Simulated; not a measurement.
Reactions of `O[SiH](Br)O[SiH3]`.

Program: an electronic-structure code. Geometries: PBE0-D4/def2-TZVP. ΔE: electronic, gas phase. CCSD(T)/CBS adds triple-zeta CCSD(T) − MP2 to the extrapolated MP2 energy (def2 sets, frozen cores). For Br, Ga, Ge, Mg outer-core shells are correlated without core-valence functions, which leaves a few kJ/mol of doubt a bond. Scalar relativity is left out up to krypton. Each species was taken in one conformer, which may not be the lowest.

Task: Order these by ΔE at CCSD(T)/CBS, lowest first. (Estimate.)
A. `O[SiH](Br)O[SiH3]` + `N=C([SiH3])S` → `N=C([SiH3])S[SiH3]` + `O[SiH](O)Br`
B. `O[SiH](Br)O[SiH3]` + `[CH3][Mg][OH]` → `[CH3][Mg][O][SiH3]` + `O[SiH](O)Br`
C. `O[SiH](Br)O[SiH3]` + `[AlH2][B]([SiH3])[SiH3]` → `[SiH3]B([SiH3])[SiH3]` + `O[SiH](Br)[O][AlH2]`
D. `O[SiH](Br)O[SiH3]` + `CNCS` → `CNCS[SiH3]` + `O[SiH](O)Br`
E. `O[SiH](Br)O[SiH3]` + `[AlH2][O]P` → `O[SiH](Br)[O][AlH2]` + `[SiH3]OP`
F. `O[SiH](Br)O[SiH3]` + `[CH3][Ga]([Br])[Br]` → `C[SiH](O)O[SiH3]` + `[Br][Ga]([Br])[Br]`
G. `O[SiH](Br)O[SiH3]` + `[OH][Ge][Cl]` → `[SiH3][O][Ge][Cl]` + `O[SiH](O)Br`

Result: C (-0.63 eV), B (-0.21 eV), F (-0.12 eV), E (-0.03 eV), G (+0.09 eV), D (+0.39 eV), A (+0.57 eV).

Largest T1 diagnostic: 0.015, for `[SiH3]B([SiH3])[SiH3]`.

Wall-clock times of runs on species here: PBE0-D4/def2-TZVP vibrational analysis (13 runs), 21 s to 3 min each. They ran on 2 to 4 threads of various AMD EPYC, Arm Neoverse and Intel Xeon processors (where recorded). Some shared hosts; development build.
